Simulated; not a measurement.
Reactions of `CC1=NC1`.

Isolated molecules relaxed with PBE0-D4/def2-TZVP; ΔE leaves out vibrations. CCSD(T)/CBS is the MP2 limit (def2-TZVPP, def2-QZVPP) plus CCSD(T) − MP2 in def2-TZVPP, frozen cores. This one scheme is used for every species. Functionals use def2-TZVPP. One conformer a species, not always the lowest.

```tsv
reaction	MP2/CBS(def2) (kJ/mol)	revPBE-D4 (kJ/mol)	PBE-D4 (kJ/mol)	ωB97M-V (kJ/mol)
`CC1=NC1` + H₂S → `SC1=NC1` + CH₄	1	-7	-5	7
`CC1=NC1` + H₂O → `OC1=NC1` + CH₄	30	11	9	16
`CC1=NC1` → `CN1C=C1`	194	194	194	196
`CC1=NC1` + `C#CBF` → `C#CB(C)F` + `C1=NC1`	-20	-18	-19	-23
```

Give the CCSD(T)/CBS values in the same order. (Best estimate.)

The calculation gave: 7, 27, 191, -22 kJ/mol.

Largest T1 diagnostic: 0.015, for `C#CBF`.

Wall times of runs on species here: PBE0-D4/def2-TZVP vibrational analysis (10 runs), 0.8 to 93 s each. They ran on 2 threads of various AMD EPYC and Arm Neoverse processors (where recorded). Some shared hosts; development build.
